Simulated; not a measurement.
Reactions of `F[SiH2]O[SiH2]Cl`.

Gas-phase electronic energies from the program, PBE0-D4/def2-TZVP geometries. CCSD(T)/CBS is the MP2 limit (def2-TZVPP, def2-QZVPP) plus CCSD(T) − MP2 in def2-TZVPP, frozen cores. This one scheme is used for every species. Double bonds are as drawn, so ΔE can hold a change between cis and trans. DFT in def2-TZVPP. For Ge outer-core shells are correlated without core-valence functions, which leaves a few kJ/mol of doubt a bond. Scalar relativity is left out up to krypton. One conformer a species, not always the lowest.

| reaction | CCSD(T)/CBS(def2) (kcal/mol) |
| --- | --- |
| `F[SiH2]O[SiH2]Cl` + `O[SiH2]P[SiH3]` → `F[SiH2]P[SiH3]` + `O[SiH2]O[SiH2]Cl` | ? |
| `F[SiH2]O[SiH2]Cl` + `C[SiH2]OP` → `F[SiH2]OP` + `C[SiH2]O[SiH2]Cl` | -0.5 |
| `F[SiH2]O[SiH2]Cl` + `BCBS` → `BC[SiH2]Cl` + `F[SiH2]OBS` | 1.0 |
| `F[SiH2]O[SiH2]Cl` + `N[C](O)(F)[GeH3]` → `O[SiH2]O[SiH2]Cl` + `N[C](F)(F)[GeH3]` | ? |
| `F[SiH2]O[SiH2]Cl` → `O[Si](F)([SiH3])Cl` | ? |
| `F[SiH2]O[SiH2]Cl` + CH₄ → `C[SiH2]O[SiH2]F` + HCl | 25.5 |
| `F[SiH2]O[SiH2]Cl` + `COCC=O` → `CO[SiH](F)O[SiH2]Cl` + `CC=O` | -49.2 |
| `F[SiH2]O[SiH2]Cl` + `O[SiH](O)/C=[CH]\[GeH3]` → `O[SiH](O)/C=C\[SiH2]Cl` + `F[SiH2][O][GeH3]` | 14.2 |
| `F[SiH2]O[SiH2]Cl` + `O=CCO` → `OC[SiH2]Cl` + `O=CO[SiH2]F` | 29.0 |
| `F[SiH2]O[SiH2]Cl` + `CC#C[SiH2]Cl` → `F[SiH2]C#C[SiH2]Cl` + `CO[SiH2]Cl` | 41.2 |

Question: Fill in the missing values. (An estimate is asked.)

Answer: the program gave: `F[SiH2]O[SiH2]Cl` + `O[SiH2]P[SiH3]` → `F[SiH2]P[SiH3]` + `O[SiH2]O[SiH2]Cl`: +0.5 kcal/mol; `F[SiH2]O[SiH2]Cl` + `N[C](O)(F)[GeH3]` → `O[SiH2]O[SiH2]Cl` + `N[C](F)(F)[GeH3]`: +11.2 kcal/mol; `F[SiH2]O[SiH2]Cl` → `O[Si](F)([SiH3])Cl`: +25.9 kcal/mol.

Largest T1 diagnostic: 0.015, for `O=CO[SiH2]F`.

Wall-clock times of runs on species here (2 to 14 atoms): PBE0-D4/def2-TZVPP single point (28 runs), 0.2 to 9.6 s each on 2 to 4 threads, plus one NVIDIA H100 GPU for 3 of the runs; PBE0-D4/def2-TZVP vibrational analysis (19 runs), 1.5 s to 5.6 min each on 2 to 4 threads. They ran on various AMD EPYC, Arm Neoverse and Intel Xeon processors (where recorded). Some hosts and some GPUs were shared, so the times are rough. The program was a development build.
